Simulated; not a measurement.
All-electron atom: Fm4+ in [Rn] 5f10. All-electron calculation, scalar-relativistic Kohn-Sham, LDA (Slater exchange, VWN5 correlation), spin-polarised, spherical densities, finite nucleus; open shells are filled with parallel spins first (spin-orbit coupling, left out, can overturn this in heavy ions); Fermi nuclear charge, rms radius 5.89 fm (estimated from 0.836 A^(1/3) + 0.57 fm). Program: a radial shooting solver on a logarithmic mesh with Libxc functionals.

Unscreened Slater integrals over Kohn-Sham orbitals (cm^-1). They are taken over the spin-up orbitals. Empty in this configuration: 6d.

integral    value
F0(5f,5f)  195410
F2(5f,5f)   97925
F4(5f,5f)   64290
F6(5f,5f)   47338
F0(5f,6p)  150490
F2(5f,6p)   65190
G2(5f,6p)   39569
G4(5f,6p)   29863
F0(5f,6s)  173750
G3(5f,6s)   52306
F0(5f,6d)  116070
F2(5f,6d)   38485
F4(5f,6d)   20312
G1(5f,6d)   18541
G3(5f,6d)   15014
G5(5f,6d)   11646
F0(6p,6p)  131680
F2(6p,6p)   72394
F0(6p,6s)  143680
G1(6p,6s)   88391
F0(6p,6d)  108090
F2(6p,6d)   53663
G1(6p,6d)   59734
G3(6p,6d)   37835
F0(6s,6s)  161700
F0(6s,6d)  113300
G2(6s,6d)   29504
F0(6d,6d)   95248
F2(6d,6d)   51953
F4(6d,6d)   35168

Derived for the open shells (J is the average intra-shell exchange parameter used in DFT+U). 5f: F4/F2 = 0.657, F6/F2 = 0.483, J = (286 F2 + 195 F4 + 250 F6)/6435 = 8139 cm^-1.

Cost: the calculation behind this took 0.33 s of wall time on one thread (processor not recorded).
